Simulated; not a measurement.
The gradient vanishes at this geometry of C4H6Si (point group C1).

```xyz
11

C     -1.4811     0.2074    -0.6006
C      0.0033     0.2878    -0.5460
Si     1.6958     0.2051     0.0414
C      0.2902    -0.9351     0.4026
C     -0.7742     0.0518     0.7209
H     -2.0344     1.1261    -0.7768
H     -1.9243    -0.6780    -1.0523
H      2.1954     1.1572     1.0582
H      2.7680    -0.2103    -0.8883
H      0.0823    -1.9535     0.0885
H     -0.8210     0.7415     1.5524
```
Charge 0, spin multiplicity 1.

### Question
Is this stationary point a minimum or a saddle point for B3LYP (VWN5)-D3(BJ)/def2-TZVP, restricted? Give the evidence from the Hessian.

### Answer
Minimum. Modes (cm⁻¹): 168, 369, 522, 554, 620, 648, 726, 773, 809, 917, 965, 970, 993, 1034, 1094, 1112, 1143, 1182, 1251, 1326, 1502, 2224, 2244, 3066, 3118, 3148, 3173. The finite-difference Hessian keeps the D3 coordination weights fixed. Another start of this set ends 2.41 eV lower at this level (bonds 3 C–C, 6 C–H, 2 C–Si; C2v).
